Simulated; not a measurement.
# Which is lower?

The two ends of one reaction step of CH₉F₃OSi₂, singlet (PBE0-D4/def2-TZVP).

A:

Si1  (-0.547, 1.125, -0.683)
Si2  (1.125, -0.286, -1.533)
F3  (-2.001, 0.558, -1.050)
F4  (-0.452, 2.505, -1.489)
C5  (-0.467, 1.523, 1.118)
H6  (-0.799, -2.031, 1.048)
O7  (-0.878, -1.740, 0.134)
H8  (1.402, -1.423, 1.137)
F9  (1.161, -1.657, 2.005)
H10  (2.135, 0.506, -2.286)
H11  (1.885, -0.919, -0.409)
H12  (0.593, -1.359, -2.406)
H13  (-0.472, 0.620, 1.729)
H14  (-1.318, 2.149, 1.401)
H15  (0.449, 2.079, 1.337)
H16  (-1.815, -1.650, -0.056)
(Å)

B:

```
16
angstrom
Si -1.6311 0.7506 0.0193
Si 2.2331 -0.7584 -1.3566
F -3.1712 1.1224 0.0215
F -1.0811 1.2713 -1.3723
C -0.7366 1.4566 1.4443
H -0.1625 -1.5573 0.8339
O -1.4964 -0.8863 0.0566
H 1.8685 0.3910 -0.4916
F 0.6420 -1.7974 1.2577
H 2.8955 -0.2378 -2.5815
H 3.1594 -1.6670 -0.6421
H 1.0048 -1.4890 -1.7590
H -1.1964 1.1342 2.3807
H -0.7564 2.5474 1.4057
H 0.3032 1.1240 1.4411
H -1.8749 -1.4043 -0.6577
```

Basis: def2-TZVPP; cores frozen in the correlated methods. B3LYP uses VWN-RPA correlation.

(1) Which structure is lower at CCSD(T), and by how much? (To be estimated.)

The T1 diagnostic stays at or below 0.012.

Answers

(1) Computed: B, by 1.449 eV (electronic energy, against the other). By their contacts, A is a complex of CH₆F₂Si₂ ([CH3][Si]([F])([F])[SiH3]) + H₂O + HF and B is a complex of CH₄F₂OSi ([CH3][Si]([OH])([F])[F]) + SiH₄ + HF.

All methods give the same order:

```json
{"method": "SPW92", "E(B) − E(A) (eV)": "-1.209"}
{"method": "PBE-D4", "E(B) − E(A) (eV)": "-1.170"}
{"method": "BLYP-D4", "E(B) − E(A) (eV)": "-1.325"}
{"method": "r2SCAN-D4", "E(B) − E(A) (eV)": "-1.382"}
{"method": "B97M-V", "E(B) − E(A) (eV)": "-1.389"}
{"method": "PBE0-D4", "E(B) − E(A) (eV)": "-1.273"}
{"method": "B3LYP-D4", "E(B) − E(A) (eV)": "-1.400"}
{"method": "r2SCAN0-D4", "E(B) − E(A) (eV)": "-1.428"}
{"method": "BHLYP-D4", "E(B) − E(A) (eV)": "-1.502"}
{"method": "CAM-B3LYP-D4", "E(B) − E(A) (eV)": "-1.479"}
{"method": "wB97X-V", "E(B) − E(A) (eV)": "-1.385"}
{"method": "wB97M-V", "E(B) − E(A) (eV)": "-1.429"}
{"method": "B2PLYP", "E(B) − E(A) (eV)": "-1.482"}
{"method": "PBE-QIDH", "E(B) − E(A) (eV)": "-1.416"}
{"method": "RPA on PBE", "E(B) − E(A) (eV)": "-1.453"}
{"method": "HF", "E(B) − E(A) (eV)": "-1.737"}
{"method": "MP2", "E(B) − E(A) (eV)": "-1.502"}
{"method": "CCSD", "E(B) − E(A) (eV)": "-1.490"}
{"method": "CCSD(T)", "E(B) − E(A) (eV)": "-1.449"}
```

Labels in which every atom is bracketed show which atoms are joined, not bond orders.

For scale, one of the runs: CCSD(T)/def2-TZVPP, 365 basis functions, launched by `dft run in.yaml --threads 4 --pin off --events-out ev --progress --plain --max-ram 46080MiB --backend cuda --devices 0, --max-vram 37GiB`. Hardware: 4 CPU threads of an AMD EPYC 7R13 and a share of one NVIDIA H100, shared host. Wall time 15 s; peak host memory 0.9 GiB.
